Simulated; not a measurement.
Energy profile

The step: C₂H₇Al ([CH3][AlH][CH3]) + H₂S → C₂H₇AlS ([CH3][Al]([CH3])[SH]) + H₂; bonds formed: H2–H5; dative contacts that become bonds: Al1–S6; bonds broken: Al1–H2, H5–S6 (atoms numbered as in the saddle structure below).

Al1  (0.148, -0.087, -0.186)
H2  (1.669, 0.263, -0.863)
C3  (0.289, -1.002, 1.532)
C4  (-1.199, -0.339, -1.575)
H5  (1.315, 1.371, -0.508)
S6  (0.315, 2.343, 0.174)
H7  (1.152, -0.663, 2.113)
H8  (-0.607, -0.833, 2.138)
H9  (0.391, -2.083, 1.399)
H10  (-1.151, -1.347, -1.998)
H11  (-2.207, -0.201, -1.170)
H12  (-1.074, 0.368, -2.401)
H13  (0.960, 2.211, 1.345)
(Å)

Electronic energies by CCSD(T) at an estimated basis limit (MP2 extrapolated from triple and quadruple zeta, plus CCSD(T) − MP2 in triple zeta), on PBE0-D4/def2-TZVP structures; C₂H₉AlS, singlet; no counterpoise correction. Basis: def2-TZVPP and def2-QZVPP; cores frozen in the correlated methods. Extrapolation: Hartree–Fock as exp(−7.88 √X), correlation as X^−2.97.

(1) Give the profile in eV, counted from the separated reactants. (To be estimated.)

The T1 diagnostic stays at or below 0.011.

## Answers

(1) By the calculation:
| point | eV |
| --- | --- |
| separated: C₂H₇Al (linked as [CH3][AlH][CH3]; Al1, H2, C3, C4, H7, H8, H9, H10, H11, H12; singlet) + H₂S (H5, S6, H13; singlet) | 0.000 |
| start structure | -0.495 |
| saddle | 0.024 |
| end structure | -1.195 |
| separated: C₂H₇AlS (linked as [CH3][Al]([CH3])[SH]; Al1, C3, C4, S6, H7, H8, H9, H10, H11, H12, H13; singlet) + H₂ (H2, H5; singlet) | -1.142 |

Exchanges of this kind with a chalcogen hydride build sulfide and selenide films.

For scale, one of the runs: CCSD(T)/def2-TZVPP, 272 basis functions, launched by `dft run in.yaml --threads 4 --pin off --events-out ev --progress --plain --max-ram 9574MiB`. The run took 2.4 min on 4 CPU threads of an Arm Neoverse V1 (shared host), with 6.8 GiB of host memory at its peak.
